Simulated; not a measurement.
Someone proposes this structure and relaxes it. GeCl4 (intended: SMILES [Cl][Ge]([Cl])([Cl])[Cl]), positions of Ge2 and Cl4 exchanged.

```xyz
5

Cl    -0.9479    -1.5214    -1.1471
Ge    -0.2680     1.8788    -0.9586
Cl     2.0796    -0.4231     0.1677
Cl     0.0013    -0.0007    -0.0018
Cl    -0.8649     0.0663     1.9398
```
Charge 0, spin multiplicity 1.

**Question.** What does the optimisation end at, by PBE0/def2-TZVP, restricted?

**Answer.** After 32 energy evaluations the energy has fallen by 8.89 eV and it ends as a complex of Cl2Ge + Cl2 (closest contact Ge2···Cl4 3.0 Å), SMILES ClCl.[Cl][Ge][Cl]. Against the start: No longer counted as bonds: Cl1–Cl4 (2.13 → 3.17 Å), Ge2–Cl4 (2.13 → 2.98 Å), Cl4–Cl5 (2.13 → 3.87 Å). Newly counted as bonds: Cl1–Ge2 (3.47 → 2.21 Å), Ge2–Cl5 (3.47 → 2.19 Å). The end point (C1): minimum.

Final geometry:
```xyz
5

Cl    -1.6853    -0.6247    -1.4521
Ge    -0.7377     1.1965    -0.6261
Cl     2.8816    -0.7250     0.8233
Cl     1.1595    -1.0427    -0.1200
Cl    -1.6181     1.1959     1.3750
```

Another start of this set ends 3.43 eV lower at this level (the intended structure, SMILES [Cl][Ge]([Cl])([Cl])[Cl]; Td). Bonds are judged by distance (1.2 times the sum of covalent radii, 1.32 for bridging hydrogen, 1.5 where pieces are held stiffly; atoms across a flat four-ring of two O, N, S or halogen bridges, and doubly bridged s-block atoms, are not joined).
